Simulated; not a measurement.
The gradient vanishes at this geometry of OH3 (point group D3h).

```xyz
4

O      0.0000     0.0000     0.0000
H      1.0378     0.0000     0.0000
H     -0.5189     0.8988     0.0000
H     -0.5189    -0.8988     0.0000
```
Charge 0, spin multiplicity 2.

**Question.** Minimum or saddle, according to frozen-core MP2/def2-TZVP, unrestricted as run?

**Answer.** First-order saddle, 620i cm⁻¹. Modes (cm⁻¹): 620i, 834, 834, 2087, 2087, 2773. The lowest imaginary mode moves mainly H2, H3, H4. Stepping along it and relaxing lowers the energy by 2.93 kcal/mol: the bonds are kept, in a shape that is pyramidal, angles summing to 322° (that point against this one: sorted bond angles differing by up to 13°), and the point group is then C3v (minimum). At the final point <S²> of the reference = 0.75.
